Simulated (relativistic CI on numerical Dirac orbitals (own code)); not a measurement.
Bk⁴⁺: computed level list

Calculated at this level of theory: Dirac-Coulomb-Breit CI, separate exchange-only KLI orbitals for each configuration, model QED (radiative potential, 1s self-energy scaled to tabulated hydrogen-like ionisation energies), valence Slater integrals scaled by 0.75 (own radial code, finite nucleus).

Configuration list (outside the closed core [Rn]): 5f⁷.

The lowest level is 5f⁷ ⁸S°7/2, with 72 % of that term; Hund's rules for 5f⁷ give ⁸S° with J = 7/2, in agreement.

```
No.  Configuration  Term     J  E (cm⁻¹)   %  Lifetime (s)  jj configuration (%)
  1            5f⁷   ⁸S°   7/2       0.0  72                5f5/2^4 5f7/2^3 (34)
  2            5f⁷   ⁴D°   7/2   16245.6  17      2.50e-02            5f7/2 (70)
  3            5f⁷   ⁶P°   5/2   20816.6  40      1.53e-02  5f5/2^5 5f7/2^2 (57)
  4            5f⁷   ⁶I°   7/2   21777.9  37      3.41e-02  5f5/2^5 5f7/2^2 (62)
  5            5f⁷   ⁶I°   9/2   22914.2  41      1.11e-01  5f5/2^5 5f7/2^2 (74)
  6            5f⁷   ⁶P°   3/2   23516.7  56      1.11e+00  5f5/2^4 5f7/2^3 (45)
  7            5f⁷   ⁶I°  17/2   24771.8  59                5f5/2^5 5f7/2^2 (53)
  8            5f⁷   ⁶I°  11/2   25552.6  62      9.35e-01  5f5/2^4 5f7/2^3 (42)
  9            5f⁷   ⁶I°  13/2   26619.3  66      1.18e+01  5f5/2^4 5f7/2^3 (40)
 10            5f⁷   ⁶I°  15/2   27102.5  73      1.95e+00  5f5/2^4 5f7/2^3 (51)
 11            5f⁷   ⁶D°   9/2   27311.3  39      6.38e-02  5f5/2^4 5f7/2^3 (66)
 12            5f⁷   ⁶D°   7/2   29526.3  27      2.71e-02  5f5/2^5 5f7/2^2 (47)
 13            5f⁷   ⁴G°   5/2   31554.9  21      1.91e-02  5f5/2^5 5f7/2^2 (50)
 14            5f⁷   ⁶I°   7/2   31917.4  25      1.41e-02  5f5/2^4 5f7/2^3 (45)
 15            5f⁷   ⁶D°   1/2   32581.0  88      3.84e-02  5f5/2^4 5f7/2^3 (52)
 16            5f⁷   ⁶P°   5/2   32760.8  31      2.11e-02  5f5/2^4 5f7/2^3 (40)
 17            5f⁷   ⁶D°   3/2   33303.0  50      3.71e-02  5f5/2^4 5f7/2^3 (52)
 18            5f⁷   ⁶G°  11/2   33398.6  31      1.43e-01  5f5/2^4 5f7/2^3 (46)
 19            5f⁷   ⁶G°   9/2   34093.4  19      1.22e-01  5f5/2^5 5f7/2^2 (52)
 20            5f⁷   ⁴N°  17/2   34338.5  31      5.61e-02  5f5/2^4 5f7/2^3 (50)
 21            5f⁷   ⁶G°   3/2   34862.7  33      4.41e-02  5f5/2^4 5f7/2^3 (59)
 22            5f⁷   ⁴H°  13/2   36442.9  21      6.03e-02  5f5/2^5 5f7/2^2 (55)
 23            5f⁷   ⁴G°  11/2   36608.2  23      5.75e-02  5f5/2^5 5f7/2^2 (54)
 24            5f⁷   ⁶G°  13/2   37385.7  44      2.69e-01  5f5/2^4 5f7/2^3 (44)
 25            5f⁷   ⁴G°   9/2   37791.5  23      2.29e-02  5f5/2^3 5f7/2^4 (40)
 26            5f⁷   ²G°   7/2   38371.7  18      2.01e-02  5f5/2^4 5f7/2^3 (53)
 27            5f⁷   ⁴D°   1/2   38456.8  49      8.21e-02  5f5/2^4 5f7/2^3 (46)
 28            5f⁷   ⁶F°   7/2   38806.1  19      4.01e-02  5f5/2^4 5f7/2^3 (47)
 29            5f⁷   ⁴N°  19/2   39471.4  48      1.27e-01  5f5/2^4 5f7/2^3 (92)
 30            5f⁷   ⁴L°  13/2   40231.7  34      4.37e-02  5f5/2^4 5f7/2^3 (83)
 31            5f⁷   ⁴N°  23/2   40236.5  58                5f5/2^4 5f7/2^3 (88)
 32            5f⁷   ⁴I°  15/2   40635.8  23      5.23e-02  5f5/2^5 5f7/2^2 (55)
 33            5f⁷   ⁶G°   5/2   40942.7  26      3.44e-02  5f5/2^4 5f7/2^3 (64)
 34            5f⁷   ⁴G°   9/2   41559.2  20      1.21e-01  5f5/2^4 5f7/2^3 (49)
 35            5f⁷   ⁴K°  11/2   41575.8  35      2.90e-02  5f5/2^4 5f7/2^3 (80)
 36            5f⁷   ⁴L°  15/2   41647.0  48      3.64e-02  5f5/2^4 5f7/2^3 (81)
 37            5f⁷   ⁴N°  21/2   42033.8  69      2.06e+00  5f5/2^4 5f7/2^3 (70)
 38            5f⁷   ⁴H°   7/2   42259.9  36      1.44e-02  5f5/2^4 5f7/2^3 (56)
 39            5f⁷   ⁶F°   5/2   42412.3  26      5.99e-02  5f5/2^4 5f7/2^3 (48)
 40            5f⁷   ⁶F°   3/2   42825.9  32      4.10e-02  5f5/2^4 5f7/2^3 (48)
 41            5f⁷   ⁴H°  11/2   43056.4  30      3.22e-02  5f5/2^4 5f7/2^3 (79)
 42            5f⁷   ⁴H°   9/2   43574.0  24      2.59e-02  5f5/2^4 5f7/2^3 (62)
 43            5f⁷   ⁴N°  17/2   43678.9  35      2.76e-02  5f5/2^3 5f7/2^4 (61)
 44            5f⁷   ⁴F°   5/2   43746.7  22      1.36e-02  5f5/2^3 5f7/2^4 (46)
 45            5f⁷   ⁴H°   9/2   44185.7  28      2.41e-02  5f5/2^4 5f7/2^3 (46)
```

Energies count from the lowest computed level; ° marks odd parity; lifetimes are radiative, by E1, M1, E2, M2 decay to levels of this space only; some are left blank where a channel outside the calculation adds to the decay or the decay crosses a small, uncertain gap. Filled j subshells are mostly left out of the jj labels.

The mean weight of the leading LS term, summed over parents, in these 45 levels is 38 %, and that of the leading jj configuration (from the same eigenvectors) 56 %, so jj coupling describes them better and the LS labels are nominal.

One configuration and one scale for all Slater integrals: terms of lower spin can come out thousands of cm⁻¹ low, and their order can be wrong.

LS names give the leading component of a level, which can be under half, so a name can repeat, a term be missing and a line seem to break the LS rules.

The calculation behind this took 0.75 s (wall time) on one thread (processor not recorded).
